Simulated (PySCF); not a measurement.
**Vertical ionisation of several complexes**

Computed with PySCF 2.14.0, PBE0, def2-SVP on the ligands and scalar-relativistic core potentials on the metal (def2; Stuttgart 1997 for actinides; CRENBL for Ra), no spin-orbit coupling, vacuum. One electron is taken off at the relaxed geometry; the lower of the one or two spin states computed is given. Charges are Mulliken's.

The compounds:

| compound | state | point group | M–first ligand (Å) |
| --- | --- | --- | --- |
| [Bi(CH3)2]+ | singlet | C2v | 2.227 |
| [YF2]+ | singlet | C2v | 1.914 |
| [HfH3(NH3)]+ | singlet | C3v | 1.809 |
| [Pb(NH2)]+ | singlet | C2v | 2.082 |
| [Tl(OH)2]+ | singlet | C2 | 1.975 |
| [Pb(mal)]+ | singlet | C2v | 2.205 |

(1) Order them by vertical ionisation energy, lowest first.
A. [YF2]+
B. [HfH3(NH3)]+
C. [Pb(NH2)]+
D. [Pb(mal)]+
E. [Tl(OH)2]+
F. [Bi(CH3)2]+

(2) What are the other results?

One start shape was tried for each compound. Distances are means of the shortest metal–ligand contacts. Open shells may have lower solutions than those found. Ligands: mal malondialdehyde enolate. Where the spin on M lies well between 0 and 1 the hole is shared, which such functionals overdo.

Results:

(1) D (13.98 eV), C (14.87 eV), F (15.15 eV), B (15.55 eV), E (17.54 eV), A (19.07 eV).

(2) 
| compound | ionisation energy (eV) | −ε(HOMO) (eV) | state after | change of charge on M (e) | spin on M after (e) |
| --- | --- | --- | --- | --- | --- |
| [Bi(CH3)2]+ | 15.15 | 12.99 | doublet | 0.42 | 0.46 |
| [YF2]+ | 19.07 | 16.30 | doublet | 0.37 | -0.09 |
| [HfH3(NH3)]+ | 15.55 | 13.15 | doublet | 0.19 | 0.16 |
| [Pb(NH2)]+ | 14.87 | 12.77 | doublet | 0.49 | 0.00 |
| [Tl(OH)2]+ | 17.54 | 15.10 | doublet | 0.34 | -0.08 |
| [Pb(mal)]+ | 13.98 | 12.01 | doublet | 0.25 | 0.01 |

Timing: 18 timed runs behind this (inputs of 3 to 9 atoms) needed 0.6 to 67 s of wall time each (median 3.6 s), on 2 threads of various AMD EPYC, Arm Neoverse and Intel Xeon processors. The hosts were shared with other jobs.
